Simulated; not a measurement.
NaC4⁺. The state is a singlet with charge 1. Geometry r2SCAN-D4/def2-SVP.

```
atom    x (Å)    y (Å)    z (Å)
 Na1  -2.3663  -1.2486   2.2938
  C2   0.9586   0.6208  -1.0277
  C3   0.1253   0.1124  -0.1621
  C4   2.0159   0.8769  -1.7928
  C5  -0.7335  -0.3615   0.6889
```

The restricted singlet is unstable towards broken spin symmetry in Hartree–Fock (as tested in another run); at LDA (SPW92)/def2-TZVP, PBE-D4/def2-TZVP, BLYP-D4/def2-TZVP, r2SCAN-D4/def2-TZVP and others this wasn't settled. At LDA (SPW92)/def2-TZVP, PBE-D4/def2-TZVP, BLYP-D4/def2-TZVP, r2SCAN-D4/def2-TZVP an occupied level of the charge 1 singlet lies above an empty one (by up to 0.42 eV), so this SCF solution is probably not the lowest. The geometry of the singlet was relaxed on an unsound state (an occupied level 0.01 eV above an empty one). Another isomer (singlet) lies 0.47 eV lower at PBE0-D4/def2-TZVP; other spin states weren't run for this one.

Question: Estimate the orbital energies around the gap (eV) with LDA (SPW92)/def2-TZVP, PBE-D4/def2-TZVP, BLYP-D4/def2-TZVP, r2SCAN-D4/def2-TZVP, PBE0-D4/def2-TZVP.

Answer: 
```tsv
orbital	LDA (SPW92)/def2-TZVP	PBE-D4/def2-TZVP	BLYP-D4/def2-TZVP	r2SCAN-D4/def2-TZVP	PBE0-D4/def2-TZVP
HOMO−5	-21.01	-20.89	-20.76	-21.56	-22.96
HOMO−4	-14.57	-14.30	-14.09	-14.46	-15.38
HOMO−3	-14.18	-13.96	-13.79	-14.28	-15.25
HOMO−2	-13.35	-13.28	-13.18	-13.68	-14.92
HOMO−1	-11.96	-11.87	-11.75	-12.21	-13.41
HOMO	-11.34	-11.14	-10.98	-11.31	-12.18
LUMO	-11.76	-11.46	-11.24	-11.32	-10.48
LUMO+1	-7.76	-7.47	-7.28	-7.08	-6.25
LUMO+2	-7.37	-7.15	-7.03	-7.01	-6.18
LUMO+3	-5.75	-5.92	-6.15	-4.89	-5.29
LUMO+4	-4.05	-3.96	-4.01	-3.29	-3.29
LUMO+5	-3.72	-3.74	-3.85	-3.03	-3.22
```

Cost: 5 timed runs behind this (inputs of 5 atoms) needed 0.65 to 1.7 s of wall time each (median 1.4 s), on 4 threads of AMD EPYC 9R45. Among them: BLYP-D4/def2-TZVP single point, 1 s; PBE-D4/def2-TZVP single point, 1.4 s; r2SCAN-D4/def2-TZVP single point, 1.6 s; PBE0-D4/def2-TZVP single point, 1.7 s. Launch command: `dft run in.yaml --threads 4 --pin off --events-out ev --progress --plain --max-ram 3916MiB`. The times give a sense of scale, and aren't a controlled comparison. The hosts were shared with other jobs. The program was a development build.
